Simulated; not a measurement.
Results of a calculation; reference values are marked as such.
Task: All-electron atom: the protactinium ion Pa49+ in [Kr] 4d6. Level of theory: scalar-relativistic Kohn-Sham, r2SCAN, spin-polarised, spherical densities, finite nucleus; open shells are filled with parallel spins first (spin-orbit coupling, left out, can overturn this in heavy ions); meta-GGA in the generalised Kohn-Sham scheme; Fermi nuclear charge, rms radius 5.6995 fm (a radial shooting solver on a logarithmic mesh with Libxc functionals). Some entries of the table are withheld. Estimate them.

orbital,occ.,eigenvalue (eV),<1/r> (bohr^-1),<r^2> (bohr^2)
1s up,1,-115445.8,120.2,0.0002702
1s down,1,-115445.8,120.2,0.0002702
2s up,1,-23510.59,28.36,0.004037
2s down,1,-23501.93,28.37,0.004036
2p up,3,-20015.93,23.82,0.003589
2p down,3,-20008.69,23.83,0.003587
3s up,1,-7682.615,10.58,0.02537
3s down,1,-7680.675,10.58,0.02535
3p up,3,-6700.460,9.306,0.02690
3p down,3,-6697.830,9.306,0.02687
3d up,5,-5851.124,(1),(2)
3d down,5,-5845.033,(3),(4)
4s up,1,-3464.274,4.995,0.1031
4s down,1,-3445.652,4.991,0.1033
4p up,3,-3107.925,4.515,0.1139
4p down,3,-3089.723,4.507,0.1142
4d up,5,-2768.617,(5),0.1143
4d down,1,-2750.143,(6),0.1146

Result: 
(1) 3d up <1/r> (bohr^-1): 8.630
(2) 3d up <r^2> (bohr^2): 0.02222
(3) 3d down <1/r> (bohr^-1): 8.627
(4) 3d down <r^2> (bohr^2): 0.02222
(5) 4d up <1/r> (bohr^-1): 4.195
(6) 4d down <1/r> (bohr^-1): 4.193

Timing: the calculation behind this took 0.17 s (wall time) on one thread (processor not recorded).
